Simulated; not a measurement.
Values are calculated unless marked as measured or tabulated.
Species: Pb+. Configuration: [Xe] 4f14 5d9 6s2 6p2 (not the ground configuration). Code: a radial shooting solver on a logarithmic mesh with Libxc functionals. Model: scalar-relativistic Kohn-Sham, exchange-only B88, spin-polarised, spherical densities, finite nucleus; open shells are filled with parallel spins first (spin-orbit coupling, left out, can overturn this in heavy ions); Fermi nuclear charge, rms radius 5.5012 fm.

Unscreened Slater integrals over Kohn-Sham orbitals (eV). They are taken over the spin-up orbitals.

\begin{tabular}{lr}
integral & value \\ \hline
F0(6p,6p) & 8.5798 \\
F2(6p,6p) & 4.6421 \\
F0(6p,6s) & 9.5819 \\
G1(6p,6s) & 5.8152 \\
F0(6p,5d) & 10.623 \\
F2(6p,5d) & 3.2618 \\
G1(6p,5d) & 1.2725 \\
G3(6p,5d) & 1.0677 \\
F0(6p,5p) & 10.907 \\
F2(6p,5p) & 2.4327 \\
G0(6p,5p) & 0.40204 \\
G2(6p,5p) & 0.54263 \\
F0(6s,6s) & 11.215 \\
F0(6s,5d) & 13.299 \\
G2(6s,5d) & 2.7892 \\
F0(6s,5p) & 13.861 \\
G1(6s,5p) & 1.0489 \\
F0(5d,5d) & 19.270 \\
F2(5d,5d) & 10.066 \\
F4(5d,5d) & 6.7197 \\
F0(5d,5p) & 21.589 \\
F2(5d,5p) & 10.895 \\
G1(5d,5p) & 13.269 \\
G3(5d,5p) & 8.2616 \\
F0(5p,5p) & 25.151 \\
F2(5p,5p) & 13.574 \\
\end{tabular}

Derived for the open shells (J is the average intra-shell exchange parameter used in DFT+U). 5d: Racah B = F2/49 - 5 F4/441 = 0.1292 eV, C = 35 F4/441 = 0.5333 eV, C/B = 4.13, F4/F2 = 0.668, J = (F2 + F4)/14 = 1.199 eV. 6p: J = F2/5 = 0.9284 eV.

Cost: the calculation behind this needed 0.31 s of wall time on one thread (processor not recorded).
